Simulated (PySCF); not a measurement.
C₂H₃B. Atoms are numbered in the order given.

```xyz
6

B      0.0000     0.0000    -1.3921
C      0.0000     0.0000     0.1078
C      0.0000     0.0000     1.3174
H      0.0000     0.0000     2.3811
H      0.0000    -1.0307    -1.9858
H      0.0000     1.0307    -1.9858
```
Charge 0, spin multiplicity 1.

Coordinates come from a B3LYP-D3(BJ)/def2-TZVP optimisation.

Calculation: r2SCAN/def2-TZVPD (PySCF).

Mulliken values depend strongly on the basis, most of all with diffuse functions as here. Atomic charges (e):

```csv
atom,Mulliken,IAO,meta-Löwdin
B1,-0.06,0.03,-0.01
C2,-0.08,-0.13,-0.09
C3,-0.23,-0.16,-0.14
H4,0.33,0.22,0.18
H5,0.02,0.03,0.03
H6,0.02,0.03,0.03
```
